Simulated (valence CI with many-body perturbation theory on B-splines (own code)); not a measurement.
Energy levels of Hs⁵⁹⁺

Calculated by valence CI with perturbative core correlation (CI+MBPT): three valence electrons over a frozen Dirac-Fock core [Kr] 4d10, radial functions for each j: 8 s, 8 p, 9 d, 9 f, 6 g, 3 h, 2 i, with the one-electron correlation potential Σ1, the two-electron term Σ2, the three-electron term Σ3, Breit, model QED; selected CI, second order for the rest, scaled by the run's own slope (own B-spline code, finite nucleus).

The last digits are not significant, and no measured levels were compared; by estimate large intervals hold to a few tenths of a per cent, small ones and those within an open d or f shell to about a per cent. Core correlation moves these levels by up to 11000 cm⁻¹, and in measured spectra 5 to 20 % of such shifts remained as error; rates that hang on mixing are uncertain with them. Only levels of the ground parity were solved; by the run's estimate the other parity begins above the list, which can be wrong where configurations are misplaced. The start configuration was taken from a lighter ion of the sequence.

Levels 1 to 41 of 41, with energies above the lowest level, (4f5/2^3) J=9/2. "Leading %" is the weight of the configuration and term that name the level; weights of strongly mixed levels are sums over their largest components and can fall short. In the jj column 3d3/2^4 stands for four electrons in 3d with j = 3/2. Lifetimes count E1, E2, E3, M1 and M2 decay at the calculated energies, and are blank where another channel may lead or the interval is too uncertain; long ones can be off by a factor of two.

```csv
No.,Configuration,Term,J,E (eV),Leading %,Lifetime,Second component,Leading jj
1,4f3,4I°,9/2,0.00,55,,35 % 4f3 2H°,4f5/2^3 (99 %)
2,4f3,2D°,3/2,9.57,45,,30 % 4f3 4F°,4f5/2^3 (99 %)
3,4f3,2F°,5/2,15.88,39,23.2 ms,38 % 4f3 4G°,4f5/2^3 (98 %)
4,4f3,4I°,11/2,34.36,85,1.66 μs,14 % 4f3 2H°,4f5/2^2 4f7/2 (99 %)
5,4f3,2G°,9/2,39.16,35,2.83 μs,32 % 4f3 4I°,4f5/2^2 4f7/2 (99 %)
6,4f3,2K°,13/2,42.80,60,270 μs,27 % 4f3 4I°,4f5/2^2 4f7/2 (97 %)
7,4f3,4F°,5/2,42.98,63,2.98 μs,23 % 4f3 2D°,4f5/2^2 4f7/2 (99 %)
8,4f3,4S°,3/2,43.35,34,3.17 μs,33 % 4f3 4F°,4f5/2^2 4f7/2 (99 %)
9,4f3,2G°,7/2,43.40,54,10.3 μs,23 % 4f3 4G°,4f5/2^2 4f7/2 (100 %)
10,4f3,2L°,15/2,47.12,52,3.49 ms,39 % 4f3 2K°,4f5/2^2 4f7/2 (98 %)
11,4f3,4G°,7/2,47.98,56,2.44 μs,20 % 4f3 2F°,4f5/2^2 4f7/2 (98 %)
12,4f3,4D°,5/2,50.51,38,2.60 μs,30 % 4f3 2D°,4f5/2^2 4f7/2 (99 %)
13,4f3,4D°,1/2,50.55,66,3.68 μs,34 % 4f3 2P°,4f5/2^2 4f7/2 (100 %)
14,4f3,4D°,3/2,50.66,42,7.25 μs,37 % 4f3 2D°,4f5/2^2 4f7/2 (98 %)
15,4f3,2I°,11/2,50.92,45,57.9 μs,43 % 4f3 2H°,4f5/2^2 4f7/2 (99 %)
16,4f3,2H°,9/2,54.84,39,97.3 μs,32 % 4f3 2G°,4f5/2^2 4f7/2 (95 %)
17,4f3,2F°,7/2,69.67,41,13.4 μs,36 % 4f3 4D°,4f5/2^2 4f7/2 (90 %)
18,4f3,4I°,13/2,72.37,73,1.06 μs,25 % 4f3 2K°,4f5/2 4f7/2^2 (98 %)
19,4f3,2H°,9/2,77.48,41,1.29 μs,35 % 4f3 4F°,4f5/2 4f7/2^2 (99 %)
20,4f3,4I°,15/2,78.75,47,,38 % 4f3 2L°,4f5/2 4f7/2^2 (95 %)
21,4f3,2H°,11/2,78.92,64,2.25 μs,20 % 4f3 4G°,4f5/2 4f7/2^2 (98 %)
22,4f3,4F°,7/2,79.25,51,1.41 μs,40 % 4f3 2G°,4f5/2 4f7/2^2 (99 %)
23,4f3,4S°,3/2,80.63,42,1.38 μs,29 % 4f3 2D°,4f5/2 4f7/2^2 (99 %)
24,4f3,2D°,5/2,83.54,66,2.21 μs,23 % 4f3 4F°,4f5/2 4f7/2^2 (99 %)
25,4f3,4G°,9/2,83.65,52,1.46 μs,29 % 4f3 2H°,4f5/2 4f7/2^2 (98 %)
26,4f3,2P°,1/2,85.97,66,2.22 μs,34 % 4f3 4D°,4f5/2 4f7/2^2 (100 %)
27,4f3,2I°,11/2,86.13,39,,32 % 4f3 4G°,4f5/2 4f7/2^2 (99 %)
28,4f3,2I°,13/2,86.66,84,3.92 μs,16 % 4f3 2K°,4f5/2 4f7/2^2 (100 %)
29,4f3,2L°,17/2,87.74,100,4.29 μs,,4f5/2 4f7/2^2 (100 %)
30,4f3,2D°,3/2,88.77,45,1.24 μs,41 % 4f3 4D°,4f5/2 4f7/2^2 (99 %)
31,4f3,2F°,5/2,90.40,47,1.03 μs,29 % 4f3 4D°,4f5/2 4f7/2^2 (99 %)
32,4f3,4D°,7/2,92.56,42,1.91 μs,30 % 4f3 2F°,4f5/2 4f7/2^2 (91 %)
33,4f3,2G°,9/2,96.13,71,,24 % 4f3 2H°,4f5/2 4f7/2^2 (96 %)
34,4f3,2G°,7/2,99.64,45,3.08 μs,45 % 4f3 2F°,4f5/2 4f7/2^2 (96 %)
35,4f3,2F°,5/2,110.88,65,1.94 μs,27 % 4f3 2D°,4f5/2 4f7/2^2 (88 %)
36,4f3,2K°,15/2,112.78,46,1.06 μs,44 % 4f3 4I°,4f7/2^3 (97 %)
37,4f3,2G°,9/2,117.29,50,1.03 μs,27 % 4f3 4F°,4f7/2^3 (98 %)
38,4f3,2H°,11/2,120.60,50,1.02 μs,35 % 4f3 4G°,4f7/2^3 (98 %)
39,4f3,2D°,3/2,121.26,43,996 ns,39 % 4f3 2P°,4f7/2^3 (99 %)
40,4f3,2F°,5/2,131.93,47,1.01 μs,37 % 4f3 2D°,4f7/2^3 (88 %)
41,4f3,2F°,7/2,136.81,61,777 ns,20 % 4f3 2G°,4f7/2^3 (95 %)
```

The ionisation energy to 4f2 3H_4 of the next ion comes out as 3683 eV. All 41 levels together are meant to be complete up to 142.28 eV.

The calculation behind this needed 91 s (wall time) on one thread of Intel Xeon at 2.3 GHz. The host was shared, so the time is rough.
